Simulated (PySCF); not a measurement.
All of these have the formula C5H7FOSi. Theory: TDDFT B3LYP/def2-SVPD, vertical, gas phase, core orbitals frozen in the response (PySCF). Geometries: GFN2-xTB; one conformer of each isolated species. Triplets are in the Tamm–Dancoff approximation. 'Strongest' means the level of largest summed f among the lowest 8 singlets; it needn't be the same kind of state in each.

**Question.** Rank by computed lowest singlet excitation energy, lowest first.
A. `C(=C(/C=C)C(F)=O)/[SiH3]`
B. `C=CC(=O)[Si@@H](F)C=C`
C. `C1CO[Si@H]([C@@H]1C#C)F`
D. `C#CC(=O)[C@H]([SiH3])CF`

**Answer.** B (2.74 eV), D (3.93 eV), A (4.37 eV), C (6.32 eV).

```json
{"SMILES": "C=CC(=O)[Si@@H](F)C=C", "S1 (eV)": "2.74", "HOMO (eV)": "-6.86", "gap (eV)": "4.22", "strongest (eV)": "5.39", "LUMO (eV)": "-2.64", "S1 mainly": "H→L (98%)"}
{"SMILES": "C#CC(=O)[C@H]([SiH3])CF", "S1 (eV)": "3.93", "HOMO (eV)": "-7.80", "gap (eV)": "5.53", "strongest (eV)": "5.71", "LUMO (eV)": "-2.27", "S1 mainly": "H→L (98%)"}
{"SMILES": "C=C/C(=C\\[SiH3])C(=O)F", "S1 (eV)": "4.37", "HOMO (eV)": "-7.38", "gap (eV)": "4.62", "strongest (eV)": "6.05", "LUMO (eV)": "-2.77", "S1 mainly": "H→L (92%)"}
{"SMILES": "C#C[C@@H]1CCO[Si@H]1F", "S1 (eV)": "6.32", "HOMO (eV)": "-7.44", "gap (eV)": "7.58", "strongest (eV)": "7.25", "LUMO (eV)": "0.14", "S1 mainly": "H→L (70%)"}
```

H and L stand for HOMO and LUMO.

Cost: 4 timed runs behind this (TDDFT B3LYP/def2-SVPD; inputs of 15 atoms) took 78 to 92 s of wall time each, on one thread of AMD EPYC or Arm Neoverse N1 (where recorded). Some hosts were shared, so the times are rough.
